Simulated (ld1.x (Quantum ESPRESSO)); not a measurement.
## Configuration tests for curium (TM)

```json
{"Element": "curium (Cm)", "Generator": "ld1.x (Quantum ESPRESSO) 7.5", "Type": "norm-conserving Troullier–Martins (Kleinman–Bylander form)", "Functional": "PBE", "Relativity": "scalar-relativistic", "Frozen core": "[Xe] 4f14 5d10", "Valence charge": "18", "Reference configuration": "5f7 6s2 6p6 6d1 7s0 7p0 (charge +2)", "Partial waves": "6s (bound): rc 1.60 bohr; 6d (bound): rc 2.90 bohr; 5f (bound): rc 1.30 bohr; 6p (bound): rc 1.75 bohr", "Local potential": "the p channel", "Core correction": "a·sin(br)/r model core, default radius (core density twice the valence density)"}
```

Energies are relative to the spin-unpolarised reference configuration 5f7 6s2 6p6 6d1 7s0 7p0; without spin polarisation the order of configurations can differ from experiment. Not all tests gave a result: 1 of 7 tests not solved or not reliable. Left out of the table: 5f7 6s2 6p6 6d0 7s2 7p1 (solver errors, printed error -32.5 eV).

Q: Give the all-electron excitation energy and the error of the potential for: 5f7 6s2 6p6 6d1 7s2 7p0; 5f7 6s2 6p6 6d1 7s1 7p0; 5f7 6s2 6p6 6d0 7s0 7p0; 5f6 6s2 6p6 6d0 7s0 7p0; 5f6 6s2 6p6 6d2 7s1 7p0; 5f8 6s2 6p6 6d1 7s0 7p0.

A:

```
  valence configuration  charge  ΔE all-electron (eV)  error AE − PS (meV)
5f7 6s2 6p6 6d1 7s2 7p0       0               -19.973                 +247
5f7 6s2 6p6 6d1 7s1 7p0      +1               -12.832                 +160
5f7 6s2 6p6 6d0 7s0 7p0      +3                18.737                  -16
5f6 6s2 6p6 6d0 7s0 7p0      +4                57.086                 -4.5
5f6 6s2 6p6 6d2 7s1 7p0      +1                -6.008                 +159
5f8 6s2 6p6 6d1 7s0 7p0      +1               -14.391                 -100
```

Levels in the configuration 5f6 6s2 6p6 6d0 7s0 7p0:

```csv
level,all-electron (eV),pseudo (eV)
5f,-46.133,-46.260
6s,-94.922,-94.965
6p,-63.245,-63.225
```

These tests converged, but a pseudo level misses the all-electron one widely, so the file describes the atom poorly there or has found another state: 5f6 6s2 6p6 6d0 7s0 7p0: empty 7p by 17.1 eV.

The calculation behind this took 2.4 s on one thread (processor not recorded).
